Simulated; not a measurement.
Calculated with an electronic-structure code (gas phase, PBE0-D4/def2-TZVP geometries, no zero-point term in ΔE). CCSD(T)/CBS adds triple-zeta CCSD(T) − MP2 to the extrapolated MP2 energy (def2 sets, frozen cores). This one scheme is used for every species. DFT in def2-TZVPP. One conformer a species, not always the lowest.

Consider the ligand exchange at the Si–O bond: `C[SiH2][AlH][O][SiH3]` + `N#CO` → `N#CO[SiH3]` + `C[SiH2][AlH][OH]`.

| level | ΔE (kJ/mol) | difference from CCSD(T)/CBS |
| --- | --- | --- |
| PBE-D4 | 15.5 | -0.6 |
| r2SCAN-D4 | 17.3 | 1.2 |
| PBE0-D4 | 18.6 | 2.5 |
| ωB97M-V | 17.3 | 1.2 |
| B2PLYP | 14.1 | -2.0 |
| PBE | 12.7 | -3.4 |
| r2SCAN | 16.2 | 0.1 |
| MP2/def2-TZVPP | 14.9 | -1.2 |
| SCS-MP2/def2-TZVPP | 15.6 | -0.5 |
| CCSD/def2-TZVPP | 18.0 | 1.9 |
| HF/def2-QZVPP | 20.2 | 4.1 |
| MP2/def2-QZVPP | 14.3 | -1.8 |
| SCS-MP2/def2-QZVPP | 15.0 | -1.1 |
| HF/CBS(def2) | 20.3 | 4.2 |
| MP2/CBS(def2) | 13.6 | -2.5 |
| CCSD/CBS(def2) | 16.7 | 0.6 |
| CCSD(T)/CBS | 16.1 | 0 |

Largest T1 diagnostic among the species: 0.014.

The D4 term adds +4.2 kJ/mol with B3LYP and +2.7 kJ/mol with PBE0; it sums over pairs of atoms, weighted by their polarisabilities, and B3LYP, whose exchange is more repulsive, gets the larger term. From PBE to PBE0 (25 % exact exchange), in def2-TZVPP and without D4, ΔE moves by +3.1 kJ/mol.

B3LYP here is the variant with VWN-RPA as its local correlation; programs differ in this.

CCSD(T)/CBS has its own doubt, a few kJ/mol and more with outer-core shells, so smaller differences from it don't rank the levels.

Wall times of runs on species here (4 to 14 atoms): PBE-D4/def2-TZVPP single point (4 runs), 2 to 2.8 s each on 2 to 4 threads; B97M-V/def2-TZVPP single point (3 runs), 4.3 to 8.5 s each on 2 threads; MP2/def2-QZVPP single point (3 runs), 12 to 30 s each on 2 to 4 threads; CCSD(T)/def2-TZVPP single point (4 runs), 6.6 s to 7.1 min each on 2 to 4 threads. They ran on various AMD EPYC, Arm Neoverse and Intel Xeon processors. The hosts were shared with other jobs. The program was a development build.
